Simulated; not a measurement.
Two structures of C₂H₈BNO, singlet, reached by relaxing down either side of one saddle point (PBE0-D4/def2-TZVP). Energies are electronic, without zero-point energy. Basis: def2-TZVPP and def2-QZVPP; cores frozen in the correlated methods. Extrapolation: Hartree–Fock as exp(−7.88 √X), correlation as X^−2.97. First:

```
13
angstrom
B -0.3840 0.7108 0.3425
N 0.9397 0.2785 0.1139
C 1.3502 -0.9684 -0.4818
O -0.6342 1.9359 0.9245
H 0.1535 2.4373 1.1449
C -1.6351 -0.1640 -0.0464
H 1.7098 0.8718 0.3800
H 1.9543 -1.5724 0.2041
H 1.9321 -0.8142 -1.3971
H 0.4697 -1.5527 -0.7464
H -1.6647 -0.3768 -1.1197
H -1.6291 -1.1325 0.4634
H -2.5622 0.3465 0.2178
```

Second:

| atom | x (Å) | y (Å) | z (Å) |
| --- | --- | --- | --- |
| B1 | -0.7440 | 0.7589 | 0.5894 |
| N2 | 0.9055 | 0.5224 | 0.1120 |
| C3 | 1.3699 | -0.8680 | 0.0454 |
| O4 | -0.8103 | 1.4047 | 1.6587 |
| H5 | 1.3574 | 1.0318 | 0.8675 |
| C6 | -1.7124 | 0.0846 | -0.4585 |
| H7 | 1.1096 | 1.0086 | -0.7568 |
| H8 | 2.4460 | -0.9341 | -0.1248 |
| H9 | 0.8472 | -1.3808 | -0.7608 |
| H10 | 1.1251 | -1.3603 | 0.9864 |
| H11 | -1.5119 | 0.3998 | -1.4889 |
| H12 | -1.6356 | -1.0083 | -0.4453 |
| H13 | -2.7463 | 0.3407 | -0.2243 |

**Question.** Which bonds change from the first to the second?

**Answer.** C₂H₈BNO ([CH3][NH][B]([CH3])[OH]) → CH₃BO ([CH3][B][O]) + CH₅N ([CH3][NH2]) (still joined by a long B–N bond); bonds formed: N2–H5; bonds broken: O4–H5; bonds weakened to dative contacts: B1–N2.

**Question.** Give the saddle point's structure and its height above each. (An estimate is asked for; the value comes from the calculation.)

**Answer.** Computed: 45.82 kcal/mol above the first and 17.64 kcal/mol above the second (CCSD(T) at an estimated basis limit (MP2 extrapolated from triple and quadruple zeta, plus CCSD(T) − MP2 in triple zeta)).
```xyz
13
angstrom
B -0.6082 0.6839 0.3820
N 0.9174 0.4470 0.0242
C 1.4680 -0.9022 0.0522
O -0.4786 1.3881 1.4757
H 0.7471 1.1139 1.0733
C -1.8090 0.1277 -0.4485
H 1.2569 0.9732 -0.7735
H 2.5596 -0.8796 0.0619
H 1.1371 -1.4949 -0.8058
H 1.1320 -1.4028 0.9623
H -1.8097 0.5343 -1.4657
H -1.7480 -0.9609 -0.5552
H -2.7646 0.3722 0.0171
```

No T1 diagnostic of these runs exceeds 0.015.

Labels in which every atom is bracketed show which atoms are joined, not bond orders.

For scale, one of the runs: CCSD(T)/def2-TZVPP, 267 basis functions, launched by `dft run in.yaml --threads 8 --pin off --events-out ev --progress --plain --max-ram 19148MiB`. Time: 100 s of wall clock on 8 CPU threads of an Arm Neoverse V1; the host was shared. Peak host memory: 7.2 GiB.
